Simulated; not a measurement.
Mn III, configuration [Ne] 3s2 3p4 3d7 (not the ground configuration). All-electron calculation, scalar-relativistic Kohn-Sham, SCAN, spin-polarised, spherical densities, finite nucleus; open shells are filled with parallel spins first; meta-GGA in the generalised Kohn-Sham scheme; Fermi nuclear charge, rms radius 3.7057 fm. Program: a radial shooting solver on a logarithmic mesh with Libxc functionals.

Unscreened Slater integrals over Kohn-Sham orbitals (cm^-1). They are taken over the spin-up orbitals.

\begin{tabular}{lr}
integral & value \\ \hline
F0(3d,3d) & 189090 \\
F2(3d,3d) & 88103 \\
F4(3d,3d) & 54938 \\
F0(3d,3p) & 203860 \\
F2(3d,3p) & 96942 \\
G1(3d,3p) & 120260 \\
G3(3d,3p) & 73002 \\
F0(3d,3s) & 208570 \\
G2(3d,3s) & 91559 \\
F0(3p,3p) & 222590 \\
F2(3p,3p) & 111860 \\
F0(3p,3s) & 228090 \\
G1(3p,3s) & 151620 \\
F0(3s,3s) & 234120 \\
\end{tabular}

Derived for the open shells (J is the average intra-shell exchange parameter used in DFT+U). 3p: J = F2/5 = 22370 cm^-1; in LS coupling 1D lies 6 F2/25 = 26850 cm^-1 above 3P. 3d: Racah B = F2/49 - 5 F4/441 = 1175 cm^-1, C = 35 F4/441 = 4360 cm^-1, C/B = 3.71, F4/F2 = 0.624, J = (F2 + F4)/14 = 10220 cm^-1.

Timing: the calculation behind this needed 0.19 s of wall time on one thread (processor not recorded).
